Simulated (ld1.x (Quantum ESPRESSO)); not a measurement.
**Transferability test, RRKJ potential for palladium**

ld1.x (Quantum ESPRESSO) 7.5 input, shortened:

```
&input
   title='Pd', zed=46., rel=1, dft='PBESOL', iswitch=3,
   config='[Kr] 4d10 5s0 5p-2'
 /
 &inputp
   pseudotype=2, tm=.false., lloc=0,
   nlcc=.true., rcore=1.40
 /
3
5P  2  1  -2.00   0.15  2.20  2.20  0.0
4D  3  2  10.00   0.00  2.05  2.05  0.0
5S  1  0   0.00   0.00  2.45  2.45  0.0
 &test
   configts(1)='4d10 5s0'
 /
```

Energies are relative to the spin-unpolarised reference configuration 4d10 5s0; without spin polarisation the order of configurations can differ from experiment.

```json
{"valence configuration": "4d9 5s0", "charge": "+1", "ΔE all-electron (eV)": "9.120", "error AE − PS (meV)": "-66"}
{"valence configuration": "4d8 5s0", "charge": "+2", "ΔE all-electron (eV)": "29.938", "error AE − PS (meV)": "-392"}
{"valence configuration": "4d7 5s0", "charge": "+3", "ΔE all-electron (eV)": "64.286", "error AE − PS (meV)": "-1116"}
{"valence configuration": "4d8 5s1", "charge": "+1", "ΔE all-electron (eV)": "13.664", "error AE − PS (meV)": "-338"}
{"valence configuration": "4d6 5s0", "charge": "+4", "ΔE all-electron (eV)": "113.610", "error AE − PS (meV)": "-2265"}
{"valence configuration": "4d9.5 5s0", "charge": "+0.5", "ΔE all-electron (eV)": "3.236", "error AE − PS (meV)": "-12"}
{"valence configuration": "4d9 5s1", "charge": "0", "ΔE all-electron (eV)": "1.511", "error AE − PS (meV)": "-76"}
```

Levels in the configuration 4d8 5s0:

```csv
level,all-electron (eV),pseudo (eV)
4d,-27.320,-27.828
```

The run behind this took 1.4 s (wall time) on one thread (processor not recorded).
